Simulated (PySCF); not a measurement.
**A ladder of Hamiltonians for At(75+) (astatine, charge +75)**

Occupied: 1s1/2, 2s1/2, 2p1/2, 2p3/2. Hartree-Fock calculated with PySCF 2.14 in an even-tempered Gaussian basis (15 s from 21 bohr⁻², ratio 2.7; 13 p from 25 bohr⁻², ratio 2.7), Gaussian nucleus throughout. NR is non-relativistic, sf-X2C the spin-free one-electron X2C Hamiltonian, X2C adds the bare one-electron spin-orbit term, X2C-SNSO screens it by Boettger's factors, DC is four-component Dirac-Coulomb, and the Gaunt and Breit terms are added at first order (total energies over the DC spinors, levels after relaxing the spinors in that mean field). QED terms are absent. Levels marked empty are virtual spinors of this ion.

| Hamiltonian | E (hartree) |
| --- | --- |
| NR | -13718.7926 |
| sf-X2C | -15080.0384 |
| X2C | -15120.1398 |
| X2C-SNSO | -15118.0672 |
| DC | -15127.2685 |
| DC+Gaunt | -15104.6714 |
| DC+Breit | -15106.5863 |

```tsv
level (eV)	NR	sf-X2C	X2C	X2C-SNSO	DC	DC+Gaunt	DC+Breit
1s1/2	-92850.4	-103682.6	-103645.0	-103647.0	-103789.0	-103414.2	-103438.5
2s1/2	-21354.1	-24536.3	-24526.9	-24527.4	-24549.7	-24506.7	-24509.9
2p1/2	-20910.7	-21972.8	-23991.1	-23931.2	-23950.7	-23875.5	-23882.5
2p3/2	-20910.7	-21972.8	-21226.4	-21242.8	-21257.0	-21209.8	-21216.9
3s1/2 (empty)	-8974.0	-10001.7	-10000.0	-10000.1	-10005.6	-9993.8	-9995.3
3p1/2 (empty)	-8831.2	-9269.3	-9818.1	-9802.2	-9807.4	-9787.7	-9790.2
3p3/2 (empty)	-8831.2	-9269.3	-9061.4	-9066.0	-9069.1	-9056.6	-9059.2
```

**Question.** How large are the two-electron picture-change error of X2C and the Breit correction in the total energy?

**Answer.** X2C-1e lies 7.1287 hartree above Dirac-Coulomb; Gaunt adds 22.5971 and the full Breit term 20.6822 hartree.

```tsv
interval (eV)	X2C	X2C-SNSO	DC	DC+Gaunt	DC+Breit
2p3/2 − 2p1/2	2765	2688	2694	2666	2666
3p3/2 − 3p1/2	756.7	736.1	738.3	731.1	731.0
```

Weight of the small component: 1s1/2 0.106, 2s1/2 0.0253, 2p1/2 0.0253, 2p3/2 0.0222, 3s1/2 0.0101, 3p1/2 0.0100, 3p3/2 0.00922.

Koopmans' value for the highest occupied level at DC+Breit: 21216.9 eV, against an ionisation energy of 21210 ± 100 eV (theoretical estimate listed by NIST; NIST Atomic Spectra Database, ionization energies); the former lacks relaxation, correlation, QED and recoil.

The whole ladder took 64 s of wall time on 1 thread of Neoverse-V1 (shared host), launched as `OMP_NUM_THREADS=1 python relrun2.py TASK.json OUT` (a driver that calls PySCF for each Hamiltonian).
